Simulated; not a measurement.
Cost and result up the ladder for Ga(SbMe3)Me3 (C₆H₁₈GaSb) (26 atoms). Charge 0, multiplicity 1. Geometry: PBE-D4/def2-SVP.

```xyz
26

Ga   -0.231    1.767    0.436
Sb    0.139   -0.983   -0.256
C    -1.059   -2.480    0.772
C    -0.229   -1.646   -2.297
C     2.089   -1.911    0.019
H    -0.807   -3.496    0.412
H    -2.131   -2.274    0.587
H    -0.865   -2.410    1.860
H    -1.274   -1.404   -2.571
H     0.453   -1.105   -2.981
H    -0.061   -2.736   -2.388
H     2.836   -1.367   -0.591
H     2.377   -1.836    1.085
H     2.060   -2.975   -0.287
C     0.004    1.562    2.421
H    -0.089    2.558    2.907
H     1.003    1.161    2.687
H    -0.769    0.904    2.869
C    -2.096    1.967   -0.283
H    -2.462    2.996   -0.078
H    -2.809    1.266    0.198
H    -2.140    1.814   -1.381
C     1.290    2.529   -0.629
H     1.184    2.326   -1.715
H     2.273    2.140   -0.293
H     1.313    3.633   -0.504
```

The program on 4 threads of Arm Neoverse V2 on a shared host. Times are rough, and most runs start from the orbitals of an earlier one. CAM-B3LYP-D4/def2-TZVP serves as the yardstick here, not as an exact answer. Differences are given only for rows in sets of like size (and for xTB, whose basis is part of the method), since another set adds its own error. Binding counts from free atoms at the same level (Ga doublet, Sb quartet, C triplet, H doublet; other spins of the atoms weren't run), without zero-point energy or a counterpoise term.

In the def2 sets Sb takes a core potential; there is no spin–orbit coupling. Correlated methods freeze 19 core orbitals; core or outer-core shells of Ga, Sb are correlated, in sets that lack core-valence functions. The rows differ in basis, and correlated rows in double-zeta sets carry the largest basis error.

Correlated methods converge slowly with the basis, most of all in double-zeta sets.

```tsv
level	functions	binding energy per atom (eV)	difference from CAM-B3LYP-D4/def2-TZVP (eV)
PBE-D4/def2-SVP	232	3.73	–
PBE0-D4/def2-TZVP (with forces)	392	3.69	0.00
CAM-B3LYP-D4/def2-TZVP	392	3.69	0.00
B97M-V/def2-TZVP	392	3.68	-0.01
PBE-D4/def2-TZVP	392	3.72	0.03
MP2/def2-SVP	232	3.51	–
PBE0-D4/def2-SVP	232	3.70	–
r2SCAN-D4/def2-TZVP	392	3.68	-0.01
```

(1) Estimate how long each takes.

Answers

(1) PBE-D4/def2-SVP 4.4 s; PBE-D4/def2-TZVP 8.5 s; MP2/def2-SVP 8.5 s; PBE0-D4/def2-SVP 9 s; r2SCAN-D4/def2-TZVP 17 s; CAM-B3LYP-D4/def2-TZVP 23 s; PBE0-D4/def2-TZVP (with forces) 31 s; B97M-V/def2-TZVP 37 s. On shared hardware such times vary by a factor of up to 3.
